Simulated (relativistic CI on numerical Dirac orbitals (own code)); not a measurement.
W³⁺: calculation against measurement

Method of calculation: Dirac-Coulomb-Breit CI, KLI orbitals optimised for each configuration, a model potential for QED, valence Slater integrals scaled by 0.85, P86 correlation energy added to each configuration (own radial code, finite nucleus).

Configurations in the expansion (outside the closed core [Kr] 4d10 4f14 5s2): 5p⁶5d³, 5p⁶5d²6s, 5p⁶5d²6p, 5p⁶5d²5f, 5p⁶5d6s6p, 5p⁶5d²5g, 5p⁶5d²6d, 5p⁶5d²7s, 5p⁶5d²7p, 5p⁵5d⁴, 5p⁶5d²8s, 5p⁶5d²7d, 5p⁶5d²6f, 5p⁶5d²8p, 5p⁶5d5f6s, 5p⁶5d²8d, 5p⁶5d6p7s, 5p⁵5d³5f, 5p⁵5d³5g, 5p⁶5d6s², 5p⁶6s²6p, 5p⁶5f6s², 5p⁶5g6s², 5p⁶6s²6d, 5p⁶6s²7s, 5p⁶5d5f², 5p⁶5f²6s, 5p⁶5f²6p, 5p⁶5f³, 5p⁶5f²5g, 5p⁶5f²6d, 5p⁶5f²7s, 5p⁶5d6p², 5p⁶6s6p², 5p⁶6p³, 5p⁶5f6p², 5p⁶5g6p², 5p⁶6p²6d, 5p⁶6p²7s, 5p⁶5d6s7s, 5p⁶6s6p7s, 5p⁶5f6s7s, 5p⁶5g6s7s, 5p⁶6s6d7s, 5p⁶6s7s², 5p⁶5d5g², 5p⁶5g²6s, 5p⁶5g²6p, 5p⁶5f5g², 5p⁶5g³, 5p⁶5g²6d, 5p⁶5g²7s, 5p⁶5d5g6s, 5p⁶5g6s6p, 5p⁶5f5g6s, 5p⁶5g6s6d, 5p⁶5d5f6p, 5p⁶5f6s6p, 5p⁶5f5g6p, 5p⁶5f6p6d, 5p⁶5f6p7s. Double excitations out of closed p, d and f shells are left out; levels of such configurations are missing from the list, as are those of other unlisted configurations, and high levels can miss mixing partners. Some configurations lack a mixing partner that the ground configuration has, which tends to put them too high.

| Configuration | Term (tabulated) | J | Measured (cm⁻¹) | Computed | Error | Purity (%) |
| --- | --- | --- | --- | --- | --- | --- |
| 5p⁶5d³ | 4F | 3/2 | 0.0 | 0 | 0 | 90 |
| 5p⁶5d³ | 4F | 5/2 | 3537.5 | 2985 | -552 | 96 |
| 5p⁶5d³ | 4F | 7/2 | 6744.6 | 5888 | -856 | 93 |
| 5p⁶5d³ | 4F | 9/2 | 9256.4 | 8354 | -902 | 78 |
| 5p⁶5d³ | 4P † | 1/2 | 11772.9 | 11955 | 183 | 62 |
| 5p⁶5d³ | 2G | 7/2 | 15260.9 | 14671 | -590 | 91 |
| 5p⁶5d³ | 4P | 5/2 | 17189.9 | 16704 | -486 | 91 |
| 5p⁶5d³ | 2P † | 1/2 | 18364.8 | 17982 | -382 | 58 |
| 5p⁶5d³ | 2D † | 3/2 | 18519.0 | 43475 | 24956 | 97 |
| 5p⁶5d³ | 2H | 11/2 | 22223.1 | 21202 | -1021 | 100 |
| 5p⁶5d³ | 2D | 5/2 | 22766.4 | 22302 | -464 | 85 |
| 5p⁶5d³ | 2F | 5/2 | 27937.6 | 28095 | 157 | 85 |
| 5p⁶5d³ | 2F | 7/2 | 28412.1 | 28268 | -144 | 93 |
| 5p⁶5d²6s | 4F | 3/2 | 32692.4 | 37893 | 5201 | 95 |
| 5p⁶5d²6s | 4F | 5/2 | 35093.8 | 40018 | 4924 | 91 |
| 5p⁶5d²6s | 4F | 7/2 | 39029.7 | 43623 | 4593 | 97 |
| 5p⁶5d²6s | 4F | 9/2 | 43224.4 | 47489 | 4265 | 96 |
| 5p⁶5d³ | 2D | 5/2 | 43286.6 | 43087 | -200 | 89 |
| 5p⁶5d²6s | 4P | 1/2 | 45516.9 | 50494 | 4977 | 95 |
| 5p⁶5d²6s | 4P | 3/2 | 47679.6 | 52349 | 4669 | 91 |
| 5p⁶5d²6s | 2D | 3/2 | 51860.4 | 56448 | 4587 | 74 |
| 5p⁶5d²6s | 2F † | 7/2 | 52828.2 | 57221 | 4393 | 68 |
| 5p⁶5d²6s | 2D † | 5/2 | 56415.5 | 60372 | 3956 | 59 |
| 5p⁶5d²6s | 2G | 9/2 | 57050.1 | 61391 | 4341 | 94 |
| 5p⁶5d²6s | 2G | 7/2 | 58372.5 | 62578 | 4206 | 72 |
| 5p⁶5d²6s | 2P | 1/2 | 59628.2 | 64236 | 4607 | 88 |
| 5p⁶5d²6s | 2P | 3/2 | 64681.0 | 68736 | 4055 | 84 |
| 5p⁶5d²6s | 2S | 1/2 | 77607.9 | 81179 | 3571 | 92 |
| 5p⁶5d²6p | 4G° † | 5/2 | 85290.0 | 89543 | 4253 | 65 |
| 5p⁶5d6s² | 2D | 3/2 | 87172.2 | 94545 | 7373 | 94 |
| 5p⁶5d²6p | 4G° | 7/2 | 92845.7 | 96398 | 3552 | 79 |
| 5p⁶5d6s² | 2D | 5/2 | 94725.1 | 101530 | 6805 | 95 |
| 5p⁶5d²6p | 4D° † | 1/2 | 98463.7 | 102451 | 3987 | 66 |
| 5p⁶5d²6p | 4G° † | 9/2 | 99028.3 | 102296 | 3268 | 59 |
| 5p⁶5d²6p | 2D° † | 3/2 | 100449.9 | 103290 | 2840 | 56 |
| 5p⁶5d²6p | 4D° † | 5/2 | 103216.5 | 106649 | 3433 | 58 |
| 5p⁶5d²6p | 4D° | 1/2 | 103682.4 | 107064 | 3382 | 82 |
| 5p⁶5d²6p | 2G° † | 7/2 | 106730.4 | 109750 | 3020 | 55 |
| 5p⁶5d²6p | 2G° † | 7/2 | 108872.0 | 114509 | 5637 | 56 |
| 5p⁶5d²6p | 4D° | 3/2 | 108922.3 | 111775 | 2852 | 74 |
| 5p⁶5d²6p | 4G° | 11/2 | 109190.3 | 111453 | 2262 | 96 |
| 5p⁶5d²6p | 2F° † | 5/2 | 110658.5 | 113746 | 3087 | 61 |
| 5p⁶5d²6p | 4P° † | 3/2 | 113533.1 | 116503 | 2970 | 61 |
| 5p⁶5d²6p | 2G° | 9/2 | 115422.9 | 118152 | 2729 | 83 |

Measured levels from J. Phys. B 45, 035001 (2012); pairs were made by configuration, J and term (by the parent term or in order of energy where a name repeats, and in order of energy where the table uses no LS term). Purity is the weight of the leading LS term in the computed level.

Mean error of the excited levels by configuration (cm⁻¹): 5p⁶5d³ 1515 (-506 without †); 5p⁶5d²6s 4453 (4500 without †); 5p⁶5d²6p 3377 (2955 without †); 5p⁶5d6s² 7089. Over the 43 excited levels shown the mean absolute error is 3597 cm⁻¹ and the largest 24956, and the median relative error of those above 1,000 cm⁻¹ is 4.6 %. Of these pairs 14 are doubtful; for the other 29 the mean difference is 3046 cm⁻¹ and the largest 7373. Even a pair in which no doubt was found can be wrongly paired or wrongly tabulated, most likely where its miss stands apart from the others of its configuration. Up to 115423 cm⁻¹ the extract of the source used here holds 66 excited levels; those that are not shown can miss by more.

† marks a pair whose pairing or tabulated value may be wrong. One reason is a purity under 70 % in a level that the table gives with an LS term; the others (energies in cm⁻¹) are:
- 5p⁶5d³ 2D, J = 3/2 at 18519.0: the name repeats in the configuration.

Time and hardware: the run behind this took 9.4 s of wall time on one thread of AMD EPYC 9R45 (Zen 5). The host was shared, so the time is rough.
